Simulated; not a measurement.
One start relaxed at several levels (unnamed code in def2-TZVP with def2 ECPs; correlated levels with the program's default frozen cores; the program runs unrestricted): CsBr, multiplicity 3.

```xyz
2

Cs    -1.0253    -0.6970    -0.8956
Br     1.0253     0.6970     0.8956
```
Charge 0, spin multiplicity 3.

MP2 started from a stationary point reached with r2SCANh/def2-TZVP with def2 ECPs; CCSD(T) started from a stationary point reached with r2SCANh/def2-TZVP with def2 ECPs. Bonds are judged by distance (1.2 times the sum of covalent radii, 1.32 for bridging hydrogen, 1.5 where pieces are held stiffly; atoms across a flat four-ring of two O, N, S or halogen bridges, and doubly bridged s-block atoms, are not joined).

The multiplicity alone is fixed; the levels may sit in different spatial states.

```tsv
level	first stationary point	lowering from it (kcal/mol)	final structure	point group	lowest mode (cm⁻¹)	rough cost (core-s, shared machine)
r2SCANh	minimum	0.0	separated Cs + Br (closest contact Cs···Br 4.8 Å)	C∞v	8	300
CAM-B3LYP	shallow minimum of a very loose contact (lowest mode 5 cm⁻¹)	0.0	separated Cs + Br (closest contact Cs···Br 5.6 Å)	C∞v	5	100
MP2	minimum	0.0	separated Cs + Br (closest contact Cs···Br 4.8 Å)	C∞v	10	40 (from a pre-relaxed start)
CCSD(T)	minimum	0.0	separated Cs + Br (closest contact Cs···Br 4.8 Å)	C∞v	10	1000 (from a pre-relaxed start)
```

Spin–orbit coupling is left out, which matters for heavy atoms. Which piece holds the spin is not read from the run.
r2SCANh: At this level the state lies 95.8 kcal/mol above the end found at multiplicity 1.
r2SCANh, CAM-B3LYP: At the end point <S²> = 2.00.
CAM-B3LYP: At this level the state lies 92.3 kcal/mol above the end found at multiplicity 1.
CAM-B3LYP: Distances between the pieces and their soft modes are only loosely converged.
MP2: At this level the state lies 92.0 kcal/mol above the end found at multiplicity 1.
MP2, CCSD(T): The forces at the r2SCANh geometry were already below the threshold (0.004 eV/Å), so no step was taken: the 4.8 Å is the r2SCANh distance, itself only loosely fixed on so flat a surface. At the end point <S²> of the reference = 2.01.
CCSD(T): At this level the state lies 89.1 kcal/mol above the end found at multiplicity 1.
CCSD(T): Frozen orbitals beyond the core potentials: 9.
